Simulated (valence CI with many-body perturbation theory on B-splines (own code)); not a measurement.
The numbers below are computed, except where a source is named.
Sensitivity of CI+MBPT for Ra XXVI

Level of theory: configuration interaction combined with many-body perturbation theory (CI+MBPT): three valence electrons over a frozen Dirac-Fock core [Kr] 4d10 4f14, a basis of 6 s, 6 p, 5 d, 3 f, 1 g functions for each j, with the one-electron correlation potential Σ1, the two-electron term Σ2, the three-electron term Σ3, Breit, model QED; selected CI, second order for the rest (own B-spline code, finite nucleus).

No measured levels were compared; by estimate levels hold to about 250 cm⁻¹ or 0.2 % of their energy and the worst to 1 %, as in measured heavy ions of charge 2 to 7. The list stops below the first excitations out of the core.

The reference run has the lowest level (5s^2 5p1/2) J=1/2 and an ionisation energy of 754.182 eV. Its largest variational space holds 1766 state functions.

Levels are named by their leading jj configuration (3d3/2^4 stands for four electrons in 3d with j = 3/2), which in mixed levels can hold well under half, so a name can repeat and another be missing. Letters in brackets count levels of one name in rising energy.

Changed runs:
A. shift of the energy in Σ1 (hartree) 0 → -13.067
B. size limit of the variational space 10000 → 1500; second order for the rest on → off; selection threshold (hartree) 2e-08 → 1e-06
C. Breit term on → off; QED terms on → off; lowest core n in screening and Σ2 2 → 3
D. factor on the speed of light 1 → 1.1 (bad on purpose)

Excitation energies of the reference run in cm⁻¹, and shifts in cm⁻¹:

```csv
Level,Reference,A,B,C,D
(5s^2 5p3/2) J=3/2,416938,-2565,+11,+4275,-92516
(5s 5p1/2^2) J=1/2,470477,+1005,-4.3,+1490,-18220
(5s 5p1/2 5p3/2) J=3/2 [a],829571,-1498,+12,+5682,-108137
(5s 5p1/2 5p3/2) J=5/2,867318,-1559,+34,+5817,-109044
(5s 5p1/2 5p3/2) J=3/2 [b],917464,-1629,+30,+5777,-108526
(5s 5p1/2 5p3/2) J=1/2,925657,-1507,+6.9,+5661,-106572
Ionisation energy (eV),754.182,-1.014,-0.0017,+1.159,-13.063
```

Time and hardware: 5 timed runs behind this needed 88 s to 1.9 min of wall time each (median 1.8 min), on one thread of Arm Neoverse N1. The hosts were shared with other jobs, which can slow a run.
